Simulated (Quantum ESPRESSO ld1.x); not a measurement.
Results of a calculation; reference values are marked as such.
Species: a nucleus of charge 97.7 with 96 electrons. Configuration: [Rn] 5f9 7s1. Level of theory: scalar-relativistic Kohn-Sham, LDA (Slater exchange, Perdew-Zunger correlation), spin-polarised, spherical densities, point nucleus; open shells are filled with parallel spins first (ld1.x of Quantum ESPRESSO 7.5).

Normalised radial functions P(r) = r R(r), r in bohr:

r,6p up,6p down,5f down
0.001125,0.0034,0.0033,0.0000
0.001804,0.0071,0.0070,0.0000
0.002915,0.0149,0.0147,0.0000
0.004673,0.0303,0.0298,0.0000
0.007492,0.0587,0.0577,0.0001
0.01201,0.1046,0.1028,0.0004
0.01926,0.1583,0.1557,0.0019
0.03087,0.1703,0.1674,0.0094
0.04949,0.0486,0.0478,0.0397
0.07935,-0.1872,-0.1841,0.1362
0.1272,-0.1683,-0.1654,0.3407
0.2039,0.2615,0.2572,0.5166
0.327,0.1235,0.1212,0.2446
0.5242,-0.4873,-0.4790,-0.5285
0.8404,0.1402,0.1387,-0.9913
1.347,0.9188,0.9099,-0.7569
2.16,0.5933,0.6020,-0.3428
3.463,0.1232,0.1288,-0.0927
5.552,0.0060,0.0067,-0.0115
8.9,0.0000,0.0000,-0.0004

6p up: eigenvalue -39.909 eV, 4 radial nodes at r = 0.0549, 0.156, 0.355, 0.791 bohr, <r> = 1.62 bohr, 90 % of the charge inside 2.35 bohr. 6p down: eigenvalue -38.023 eV, 4 radial nodes at r = 0.0549, 0.156, 0.355, 0.791 bohr, <r> = 1.64 bohr, 90 % of the charge inside 2.37 bohr. 5f down: eigenvalue -18.296 eV, 1 radial node at r = 0.386 bohr, <r> = 1.17 bohr, 90 % of the charge inside 1.89 bohr.

Timing: the run behind this took 2.1 s of wall time on one thread (processor not recorded).
